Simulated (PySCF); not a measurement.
# A computed series [MH2]2+

Computed with PySCF 2.14.0, PBE0, def2-SVP on the ligands, density fitting, scalar-relativistic core potentials, no spin-orbit coupling, vacuum. Each member is relaxed from one template within its symmetry. Distances are means of the shortest metal–ligand contacts, charges and spins Mulliken's; removal energies are rigid, with the ligand's formal charge and no counterpoise, so too large; for an anion taken off a cation in vacuum most of it is the attraction of opposite charges, and multiply charged cations can part far more cheaply with an electron moved from ligand to metal. lcecp potentials hold a fixed number of 4f electrons in the core, out of states, spins and gaps.

```json
{"metal": "Ce", "basis on the metal": "lcecp-2-SVP with ECP46", "point group": "C2v", "M–H (Å)": "1.862", "charge on M (e)": "2.03", "removal of one H (eV)": "24.06", "strongest infrared band, degenerate modes summed (cm⁻¹)": "686", "unstable modes (below −25 cm⁻¹)": "0"}
{"metal": "Ce", "basis on the metal": "def2-SVP with ECP28", "point group": "D∞h", "M–H (Å)": "1.867", "charge on M (e)": "1.78", "removal of one H (eV)": "23.88", "strongest infrared band, degenerate modes summed (cm⁻¹)": "1610", "unstable modes (below −25 cm⁻¹)": "0"}
{"metal": "Pr", "basis on the metal": "lcecp-2-SVP with ECP47", "point group": "C2v", "M–H (Å)": "1.864", "charge on M (e)": "1.87", "removal of one H (eV)": "24.25", "strongest infrared band, degenerate modes summed (cm⁻¹)": "644", "unstable modes (below −25 cm⁻¹)": "0"}
{"metal": "Nd", "basis on the metal": "lcecp-2-SVP with ECP48", "point group": "C2v", "M–H (Å)": "1.851", "charge on M (e)": "1.93", "removal of one H (eV)": "24.45", "strongest infrared band, degenerate modes summed (cm⁻¹)": "628", "unstable modes (below −25 cm⁻¹)": "0"}
{"metal": "Tb", "basis on the metal": "lcecp-2-SVP with ECP53", "point group": "C2v", "M–H (Å)": "1.807", "charge on M (e)": "1.87", "removal of one H (eV)": "25.17", "strongest infrared band, degenerate modes summed (cm⁻¹)": "420", "unstable modes (below −25 cm⁻¹)": "0"}
{"metal": "Dy", "basis on the metal": "lcecp-2-SVP with ECP54", "point group": "C2v", "M–H (Å)": "1.806", "charge on M (e)": "1.70", "removal of one H (eV)": "25.27", "strongest infrared band, degenerate modes summed (cm⁻¹)": "295", "unstable modes (below −25 cm⁻¹)": "0"}
{"metal": "Hf", "basis on the metal": "def2-SVP with ECP60", "point group": "C2v", "M–H (Å)": "1.769", "charge on M (e)": "1.93", "removal of one H (eV)": "25.91", "strongest infrared band, degenerate modes summed (cm⁻¹)": "1955", "unstable modes (below −25 cm⁻¹)": "0"}
{"metal": "Th", "basis on the metal": "Stuttgart RSC 1997 with ECP60", "point group": "C2v", "M–H (Å)": "1.930", "charge on M (e)": "1.91", "removal of one H (eV)": "22.82", "strongest infrared band, degenerate modes summed (cm⁻¹)": "1787", "unstable modes (below −25 cm⁻¹)": "0"}
```

Task: A further member has point group D∞h, M–H (Å) 1.741, charge on M (e) 1.48, removal of one H (eV) 29.59, strongest infrared band, degenerate modes summed (cm⁻¹) 1901, unstable modes (below −25 cm⁻¹) 0. Which metal is it?

Result: Pb, def2-SVP with ECP60. Other answers can fit too; this one was computed.

One start shape was tried for each, so a minimum needn't be the lowest isomer. Oxidation states forced by the potential, rare, strongly oxidising or of another configuration in reality: [PrH2]2+, [NdH2]2+, [TbH2]2+, [DyH2]2+.

Run times: 36 timed runs behind this (inputs of 3 atoms) needed 0.1 to 18 s of wall time each (median 2.5 s), on 2 threads of various AMD EPYC, Arm Neoverse and Intel Xeon processors. The hosts were shared with other jobs, which can slow a run.
